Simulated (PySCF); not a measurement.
## Two-component Hartree-Fock for Rn (radon, neutral)

Start: [Rn]. Calculated with PySCF 2.14 in x2c-TZVPPall-2c with one added diffuse shell each of s, p, d, f type (12s12p10d4f, 126 functions): generalised Hartree-Fock with the X2C-1e Hamiltonian and a Gaussian nucleus; spin-orbit coupling (SO) screened by Boettger's factors.

```csv
spinor shell,electrons,"ε, screened SO (eV)",weight of nominal j (screened SO),"rms radius, screened SO (bohr)"
1s1/2,2,-98931.2,1.000,0.0169
2s1/2,2,-18175.5,1.000,0.0683
2p1/2,2,-17460.8,1.000,0.0575
2p3/2,4,-14706.3,1.000,0.0663
3s1/2,2,-4534.0,1.000,0.174
3p1/2,2,-4211.2,1.000,0.166
3p3/2,4,-3580.2,1.000,0.183
3d3/2,4,-3062.2,1.000,0.160
3d5/2,6,-2930.4,1.000,0.165
4s1/2,2,-1122.7,1.000,0.379
4p1/2,2,-979.35,1.000,0.381
4p3/2,4,-818.58,1.000,0.416
4d3/2,4,-586.49,1.000,0.421
4d5/2,6,-555.71,1.000,0.431
4f5/2,6,-250.07,1.000,0.440
4f7/2,8,-243.00,1.000,0.443
5s1/2,2,-228.66,1.000,0.821
5p1/2,2,-174.21,1.000,0.873
5p3/2,4,-140.80,1.000,0.951
5d3/2,4,-59.786,1.000,1.13
5d5/2,6,-54.918,1.000,1.17
6s1/2,2,-29.150,1.000,2.04
6p1/2,2,-14.673,1.000,2.40
6p3/2,4,-10.452,1.000,2.77
```

```csv
quantity,screened SO
E (hartree),-23589.50446
M_J,0
⟨J²⟩,0.000
⟨L²⟩,0.326
⟨S²⟩,0.326
```

Breit and QED terms are absent; they matter most for the inner s and p1/2 levels.

Densities and radii are taken from the X2C orbitals without a picture-change correction, which distorts them close to the nucleus.

Time and hardware: the PySCF run behind this needed 2.6 s of wall time on 4 threads of Arm Neoverse V2. The host was shared, so the time is rough. Work shared with other runs, such as the integrals, isn't counted.
